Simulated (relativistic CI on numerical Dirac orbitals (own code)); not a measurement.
# Level scheme of Ds⁶¹⁺

These numbers are calculated, not measured: Dirac-Coulomb-Breit CI, KLI orbitals optimised for each configuration, model QED (radiative potential, 1s self-energy scaled to tabulated hydrogen-like ionisation energies), unscaled Slater integrals (own radial code, finite nucleus).

CI space (outside the closed core [Ar] 3d10): 4s2 4p6 4d10 4f3, 4s2 4p6 4d9 4f4, 4s2 4p6 4d10 4f2 5s, 4s2 4p5 4d10 4f4, 4s2 4p6 4d10 4f2 5p, 4s2 4p6 4d10 4f 5s2, 4s2 4p4 4d10 4f5, 4s 4p6 4d10 4f4, 4s2 4p6 4d9 4f3 5s, 4s2 4p6 4d10 4f 5s 5p, 4s2 4p6 4d10 4f2 5d, 4s2 4p6 4d9 4f2 5s2, 4s2 4p6 4d9 4f3 5p, 4s2 4p6 4d10 4f 5s 5d, 4s2 4p6 4d10 4f 5p2, 4s2 4p6 4d10 4f2 5f, 4p6 4d10 4f5, 4s2 4p6 4d10 4f2 5g, 4s2 4p6 4d10 4f 5p 5d, 4s2 4p5 4d10 4f3 5s, 4s2 4p6 4d10 4f2 6s, 4s2 4p5 4d10 4f2 5s2, 4s2 4p6 4d10 4f 5d2, 4s2 4p6 4d10 4f2 6p, 4s2 4p6 4d10 4f2 6d, 4s2 4p6 4d10 4f2 6g, 4s 4p6 4d10 4f2 5s2, 4s2 4p6 4d10 4f2 7s, 4p6 4d10 4f4 5s. Levels of other configurations are missing.

The lowest level is 4s2 4p6 4d10 4f3 4I°_9/2, with 55 % of that term; Hund's rules for 4s2 4p6 4d10 4f3 give 4I° with J = 9/2, in agreement.

```
No.     Configuration  Term     J   E (eV)    %  Next component (%)  jj configuration (%)
  1  4s2 4p6 4d10 4f3   4I°   9/2    0.000   55              36 2H°          4f5/2^3 (99)
  2  4s2 4p6 4d10 4f3   2D°   3/2   10.410   45              30 4F°          4f5/2^3 (99)
  3  4s2 4p6 4d10 4f3   2F°   5/2   17.166   40              38 4G°          4f5/2^3 (98)
  4  4s2 4p6 4d10 4f3   4I°  11/2   37.949   85              14 2H°    4f5/2^2 4f7/2 (99)
  5  4s2 4p6 4d10 4f3   2G°   9/2   43.075   35              32 4I°    4f5/2^2 4f7/2 (99)
  6  4s2 4p6 4d10 4f3   2K°  13/2   46.908   60              26 4I°    4f5/2^2 4f7/2 (97)
  7  4s2 4p6 4d10 4f3   4F°   5/2   47.280   63              23 2D°    4f5/2^2 4f7/2 (99)
  8  4s2 4p6 4d10 4f3   2G°   7/2   47.652   54              23 4G°    4f5/2^2 4f7/2 (99)
  9  4s2 4p6 4d10 4f3   4S°   3/2   47.712   34              33 4F°    4f5/2^2 4f7/2 (99)
 10  4s2 4p6 4d10 4f3   2L°  15/2   51.489   53              38 2K°    4f5/2^2 4f7/2 (98)
 11  4s2 4p6 4d10 4f3   4G°   7/2   52.685   56              20 2F°    4f5/2^2 4f7/2 (98)
 12  4s2 4p6 4d10 4f3   4D°   5/2   55.411   38              30 2D°    4f5/2^2 4f7/2 (99)
 13  4s2 4p6 4d10 4f3   4D°   1/2   55.478   66              34 2P°   4f5/2^2 4f7/2 (100)
 14  4s2 4p6 4d10 4f3   4D°   3/2   55.576   42              37 2D°    4f5/2^2 4f7/2 (98)
 15  4s2 4p6 4d10 4f3   2I°  11/2   55.695   45              43 2H°    4f5/2^2 4f7/2 (99)
 16  4s2 4p6 4d10 4f3   2H°   9/2   60.005   40              32 2G°    4f5/2^2 4f7/2 (95)
 17  4s2 4p6 4d10 4f3   2F°   7/2   76.080   42              35 4D°    4f5/2^2 4f7/2 (90)
 18  4s2 4p6 4d10 4f3   4I°  13/2   79.744   74              24 2K°    4f5/2 4f7/2^2 (98)
 19  4s2 4p6 4d10 4f3   2H°   9/2   85.279   41              35 4F°    4f5/2 4f7/2^2 (99)
 20  4s2 4p6 4d10 4f3   4I°  15/2   86.555   46              38 2L°    4f5/2 4f7/2^2 (95)
 21  4s2 4p6 4d10 4f3   2H°  11/2   86.757   64              20 4G°    4f5/2 4f7/2^2 (98)
 22  4s2 4p6 4d10 4f3   4F°   7/2   87.208   51              40 2G°    4f5/2 4f7/2^2 (99)
 23  4s2 4p6 4d10 4f3   4S°   3/2   88.750   42              29 2D°    4f5/2 4f7/2^2 (99)
 24  4s2 4p6 4d10 4f3   2D°   5/2   91.837   66              23 4F°    4f5/2 4f7/2^2 (99)
 25  4s2 4p6 4d10 4f3   4G°   9/2   91.961   52              28 2H°    4f5/2 4f7/2^2 (98)
 26  4s2 4p6 4d10 4f3   2P°   1/2   94.527   66              34 4D°   4f5/2 4f7/2^2 (100)
 27  4s2 4p6 4d10 4f3   2I°  11/2   94.541   39              32 4G°    4f5/2 4f7/2^2 (99)
 28  4s2 4p6 4d10 4f3   2I°  13/2   95.019   84              16 2K°    4f5/2 4f7/2^2 (99)
 29  4s2 4p6 4d10 4f3   2L°  17/2   96.107  100                       4f5/2 4f7/2^2 (100)
 30  4s2 4p6 4d10 4f3   2D°   3/2   97.575   45              42 4D°    4f5/2 4f7/2^2 (99)
 31  4s2 4p6 4d10 4f3   2F°   5/2   99.278   47              29 4D°    4f5/2 4f7/2^2 (99)
 32  4s2 4p6 4d10 4f3   4D°   7/2  101.517   43              30 2F°    4f5/2 4f7/2^2 (91)
 33  4s2 4p6 4d10 4f3   2G°   9/2  105.331   70              24 2H°    4f5/2 4f7/2^2 (96)
 34  4s2 4p6 4d10 4f3   2G°   7/2  109.196   46              44 2F°    4f5/2 4f7/2^2 (96)
 35  4s2 4p6 4d10 4f3   2F°   5/2  121.385   66              26 2D°    4f5/2 4f7/2^2 (89)
 36  4s2 4p6 4d10 4f3   2K°  15/2  124.106   46              45 4I°          4f7/2^3 (97)
 37  4s2 4p6 4d10 4f3   2G°   9/2  129.046   49              28 4F°          4f7/2^3 (98)
 38  4s2 4p6 4d10 4f3   2H°  11/2  132.659   50              35 4G°          4f7/2^3 (98)
 39  4s2 4p6 4d10 4f3   2D°   3/2  133.409   43              39 2P°          4f7/2^3 (99)
 40  4s2 4p6 4d10 4f3   2F°   5/2  144.829   46              38 2D°          4f7/2^3 (89)
 41  4s2 4p6 4d10 4f3   2F°   7/2  150.066   61              20 2G°          4f7/2^3 (95)
 42       4d9 4f4(3H)    4H   9/2  392.621   21               15 2H  4d5/2^5 4f5/2^4 (97)
 43       4d9 4f4(3H)    4H   7/2  395.699   21               19 4G  4d5/2^5 4f5/2^4 (94)
 44       4d9 4f4(3H)    4I  11/2  398.290   20               18 2I  4d5/2^5 4f5/2^4 (96)
 45       4d9 4f4(3H)    4G   5/2  399.398   24               18 6H  4d5/2^5 4f5/2^4 (94)
```

Energies count from the lowest computed level; ° marks odd parity. Percentages are summed over parent terms; the parents shown are those of the largest component, closed shells are left out there. Filled j subshells are mostly left out of the jj labels.

The mean weight of the leading LS term, summed over parents, in these 45 levels is 51 %, and that of the leading jj configuration (from the same eigenvectors) 97 %, so jj coupling describes them better and the LS labels are nominal.

At this charge energies of transitions that change n are usually good to better than 1 %, and those within a shell (Δn = 0) to a few per cent.

LS names give the leading component of a level, which can be under half, so a name can repeat, a term be missing and a line seem to break the LS rules.

Time and hardware: the run behind this needed 18 s on one thread (processor not recorded).
